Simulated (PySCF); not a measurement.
Members of one series of related molecules.

All values: CAM-B3LYP/def2-SVPD (PySCF) at GFN2-xTB geometries, gas phase, one conformer each. Core orbitals are frozen in the response; Δα² is half the sum of the squared differences of the principal polarisabilities.

Problem. Rank by mean static polarisability, highest first.
A. `O=C(O)C1=CC=C(Cl)[SiH2]1`
B. `C#CC1=CC=C(Cl)[SiH2]1`
C. `C1(C[SiH3])[SiH2]C(=CC=1)Cl`

Solution. C (18.61 Å³), B (16.90 Å³), A (15.88 Å³).

Problem. Rank by HOMO–LUMO gap, lowest first.
A. `CC(=O)C1=CC=C(Cl)[SiH2]1`
B. `C#CC1=CC=C(Cl)[SiH2]1`
C. `[SiH3]CC1=CC=C(Cl)[SiH2]1`

Solution. B (6.37 eV), A (6.58 eV), C (6.82 eV).

Problem. Rank by HOMO energy, highest first.
A. `C#CC1=CC=C(Cl)[SiH2]1`
B. `[SiH3]OC1=CC=C(Cl)[SiH2]1`
C. `[SiH3]CC1=CC=C(Cl)[SiH2]1`
D. `O=C(O)C1=CC=C(Cl)[SiH2]1`

Solution. B (-7.29 eV), C (-7.41 eV), A (-7.57 eV), D (-8.23 eV).

All values together:

```
                   SMILES     formula  μ (D)  HOMO (eV)  LUMO (eV)  α (Å³)  Δα (Å³)  electrons  α per electron (Å³)
 O=C(O)C1=CC=C(Cl)[SiH2]1  C5H5ClO2Si   1.14      -8.23      -1.57   15.88    10.68         82                0.194
 CC(=O)C1=CC=C(Cl)[SiH2]1   C6H7ClOSi   3.09      -8.14      -1.56   17.07    10.89         82                0.208
    C#CC1=CC=C(Cl)[SiH2]1    C6H5ClSi   0.86      -7.57      -1.20   16.90    13.83         72                0.235
[SiH3]OC1=CC=C(Cl)[SiH2]1  C4H7ClOSi2   2.04      -7.29      -0.53   17.08     9.14         84                0.203
[SiH3]CC1=CC=C(Cl)[SiH2]1   C5H9ClSi2   2.20      -7.41      -0.60   18.61     9.30         84                0.222
```

Conformers: `[O:1]=[C:2]([OH:3])[C:4]1=[CH:5][CH:6]=[C:7]([Cl:8])[SiH2:9]1` with O1–C2–O3–H 0°, O1–C2–C4–C5 0°; `[CH3:1][C:2](=[O:3])[C:4]1=[CH:5][CH:6]=[C:7]([Cl:8])[SiH2:9]1` with C1–C2–C4–C5 0°; `[SiH3:1][O:2][C:3]1=[CH:4][CH:5]=[C:6]([Cl:7])[SiH2:8]1` with Si1–O2–C3–C4 180°; `[SiH3:1][CH2:2][C:3]1=[CH:4][CH:5]=[C:6]([Cl:7])[SiH2:8]1` with Si1–C2–C3–C4 -94°.

Timing: 5 timed runs behind this (TDDFT CAM-B3LYP/def2-SVPD; inputs of 13 to 17 atoms) took 40 to 88 s of wall time each (median 66 s), on one thread of Arm Neoverse V2 or Intel Xeon Platinum 8259CL. The hosts were shared, so the times are rough.
